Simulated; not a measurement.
Reactions of CH9FSi3, SMILES `C[SiH2][SiH](F)[SiH3]`.

Computed with an electronic-structure code on PBE0-D4/def2-TZVP structures; ΔE is electronic, products minus reactants. CBS: MP2 limit from def2 TZ/QZ plus the TZ coupled-cluster correction, frozen cores. This one scheme is used for every species. Double bonds are as drawn, so ΔE can hold a change between cis and trans. DFT in def2-TZVPP. Elements past krypton have def2 core potentials. For Te outer-core shells are correlated without core-valence functions, which leaves a few kJ/mol of doubt a bond. One conformer a species, not always the lowest.

| reaction | ωB97M-V (kJ/mol) | PBE0-D4 (kJ/mol) | PBE-D4 (kJ/mol) | CCSD(T)/CBS(def2) (kJ/mol) |
| --- | --- | --- | --- | --- |
| `C[SiH2][SiH](F)[SiH3]` + `[SiH3]C1=CN1` → `[SiH3]C1=CN1[SiH3]` + `C[SiH2][SiH2]F` | -27 | -12 | -9 | -26 |
| `C[SiH2][SiH](F)[SiH3]` + `N[SiH3]` → `C[SiH2]N[SiH3]` + `F[SiH2][SiH3]` | -65 | -48 | -40 | -63 |
| `C[SiH2][SiH](F)[SiH3]` + `O[SiH3]` → `F[SiH]([SiH3])O[SiH3]` + `C[SiH3]` | -133 | -113 | -104 | -131 |
| `C[SiH2][SiH](F)[SiH3]` + H₂Te → `C[SiH2][TeH]` + `F[SiH2][SiH3]` | -65 | -58 | -53 | -68 |
| `C[SiH2][SiH](F)[SiH3]` + `CB(O)S` → `CB(S)O[SiH3]` + `C[SiH2][SiH2]F` | -86 | -67 | -58 | -86 |
| `C[SiH2][SiH](F)[SiH3]` + `C/N=C\N` → `C/N=C/N[SiH3]` + `C[SiH2][SiH2]F` | -66 | -49 | -42 | -64 |
| `C[SiH2][SiH](F)[SiH3]` + `O[SiH2][NH][AlH2]` → `[AlH2][NH][SiH2]O[SiH3]` + `C[SiH2][SiH2]F` | -107 | -87 | -78 | -106 |
| `C[SiH2][SiH](F)[SiH3]` + `SS` → `C[SiH2]SS` + `F[SiH2][SiH3]` | -69 | -58 | -54 | -67 |
| `C[SiH2][SiH](F)[SiH3]` + `OB[SiH3]` → `C[SiH2]OB[SiH3]` + `F[SiH2][SiH3]` | -93 | -73 | -64 | -92 |
| `C[SiH2][SiH](F)[SiH3]` + H₂O → `O[SiH](F)[SiH3]` + `C[SiH3]` | -117 | -95 | -89 | -109 |

Largest T1 diagnostic: 0.014, for `OB[SiH3]`.

Wall times of runs on species here (3 to 14 atoms): PBE-D4/def2-TZVPP single point (24 runs), 0.25 to 4.4 s each on 2 to 4 threads, plus one NVIDIA H100 GPU for one of the runs; PBE0-D4/def2-TZVP vibrational analysis (21 runs), 0.8 s to 5 min each on 2 to 4 threads. They ran on various AMD EPYC, Arm Neoverse and Intel Xeon processors (where recorded). Some hosts and some GPUs were shared, and the program was a development build.
